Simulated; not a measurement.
The same group exchange along the group B, Al, Ga, In.

Program: an electronic-structure code. Geometries: PBE0-D4/def2-TZVP. ΔE: electronic, gas phase. CCSD(T)/CBS is the MP2 limit (def2-TZVPP, def2-QZVPP) plus CCSD(T) − MP2 in def2-TZVPP, frozen cores. This one scheme is used for every species. Functionals use def2-TZVPP. def2 core potentials past Kr. For Ga, In outer-core shells are correlated without core-valence functions, which leaves a few kJ/mol of doubt a bond. Scalar relativity is left out up to krypton. One conformer a species, not always the lowest.

| reaction | ωB97X-V (kJ/mol) |
| --- | --- |
| `CBC` + `CCC(C)O` → `CC(C)C(C)O` + `BC` | 49 |
| `[CH3][AlH][CH3]` + `CCC(C)O` → `CC(C)C(C)O` + `[CH3][AlH2]` | 39 |
| `[CH3][GaH][CH3]` + `CCC(C)O` → `CC(C)C(C)O` + `[CH3][GaH2]` | 29 |
| `[CH3][InH][CH3]` + `CCC(C)O` → `CC(C)C(C)O` + `[CH3][InH2]` | 16 |

Problem. Give the CCSD(T)/CBS values in the same order. (Best estimate.)

Solution. Computed: 48, 40, 34, 23 kJ/mol.

Largest T1 diagnostic: 0.013, for `[CH3][InH2]`.

Wall-clock times of runs on species here: CCSD(T)/def2-QZVPP single point (2 runs), 6.5 s to 6.2 min each. They ran on 2 threads (processor not recorded), plus one NVIDIA H100 GPU for one of the runs. Some shared GPUs; development build.
